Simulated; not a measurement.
The numbers below are computed, except where a source is named.
Valence configurations of Bk IV (all share [Rn]). Level of theory: Dirac Kohn-Sham, LDA (Slater exchange, Perdew-Wang correlation), spin-unpolarised, spherical densities, finite nucleus; open shells fill j = l - 1/2 first; Fermi nuclear charge, rms radius 5.82 fm (estimated from 0.836 A^(1/3) + 0.57 fm) (a radial shooting solver on a logarithmic mesh with Libxc functionals). Energies are relative to 5f8; eigenvalues in eV.

valence      E (eV)  e(5f5/2)  e(5f7/2)  e(6d3/2)  e(7p1/2)  e(7s1/2)
5f8           0.000   -32.401   -30.829         -         -         -
5f7 7s1       9.100   -38.712   -37.042         -         -   -25.853
5f7 7p1      14.524   -39.611   -37.938         -   -20.965         -
5f6 7s1 7p1  28.392   -46.255         -         -   -22.405   -28.209
5f6 6d2      18.700   -40.909         -   -27.091         -         -
5f6 7s2      22.606   -45.383         -         -         -   -27.708
5f7.5 7s0.5   4.047   -35.509   -33.888         -         -   -24.833
5f6 7p2      34.218   -47.114         -         -   -22.838         -
5f6 6d1 7s1  20.424   -43.125         -   -28.621         -   -26.680
5f7 6d1       8.027   -36.568   -34.908   -25.598         -         -

NIST lists [Rn] 5f8 as the ground configuration; this level of theory agrees among the configurations tried. The energies are those of spherical spin-averaged densities, not of single terms.

Run times: 10 timed runs behind this took 0.17 to 0.2 s of wall time each (median 0.19 s), on one thread (processor not recorded).
